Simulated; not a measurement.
Species: the europium ion Eu4+. Configuration: [Xe] 4f5. Calculated with a radial shooting solver on a logarithmic mesh with Libxc functionals: Dirac Kohn-Sham, PBE, spin-unpolarised, spherical densities, finite nucleus; open shells fill j = l - 1/2 first; Fermi nuclear charge, rms radius 5.1115 fm.

Unscreened Slater integrals over Kohn-Sham orbitals (cm^-1). Large and small components are both included. Empty in this configuration: 4f7/2.

| integral | value |
|---|---|
| F0(4f5/2,4f5/2) | 246950 |
| F2(4f5/2,4f5/2) | 118030 |
| F4(4f5/2,4f5/2) | 74173 |
| F0(4f5/2,5p3/2) | 155870 |
| F2(4f5/2,5p3/2) | 53904 |
| G2(4f5/2,5p3/2) | 26387 |
| G4(4f5/2,5p3/2) | 20892 |
| F0(4f5/2,5p1/2) | 162320 |
| G2(4f5/2,5p1/2) | 30311 |
| F0(4f5/2,5s1/2) | 174290 |
| G3(4f5/2,5s1/2) | 32025 |
| F0(4f5/2,4f7/2) | 245770 |
| F2(4f5/2,4f7/2) | 117450 |
| F4(4f5/2,4f7/2) | 73800 |
| G2(4f5/2,4f7/2) | 117200 |
| G4(4f5/2,4f7/2) | 73650 |
| G6(4f5/2,4f7/2) | 53018 |
| F0(5p3/2,5p3/2) | 129870 |
| F2(5p3/2,5p3/2) | 70555 |
| F0(5p3/2,5p1/2) | 132990 |
| G2(5p3/2,5p1/2) | 71574 |
| F0(5p3/2,5s1/2) | 138420 |
| G1(5p3/2,5s1/2) | 92308 |
| F0(5p3/2,4f7/2) | 155590 |
| F2(5p3/2,4f7/2) | 54226 |
| G2(5p3/2,4f7/2) | 26865 |
| G4(5p3/2,4f7/2) | 21213 |
| F0(5p1/2,5p1/2) | 136460 |
| F0(5p1/2,5s1/2) | 142480 |
| G1(5p1/2,5s1/2) | 98244 |
| F0(5p1/2,4f7/2) | 162000 |
| G4(5p1/2,4f7/2) | 23996 |
| F0(5s1/2,5s1/2) | 149610 |
| F0(5s1/2,4f7/2) | 173900 |
| G3(5s1/2,4f7/2) | 32455 |
| F0(4f7/2,4f7/2) | 244610 |
| F2(4f7/2,4f7/2) | 116880 |
| F4(4f7/2,4f7/2) | 73440 |
| F6(4f7/2,4f7/2) | 52863 |

The calculation behind this took 0.19 s of wall time on one thread (processor not recorded).
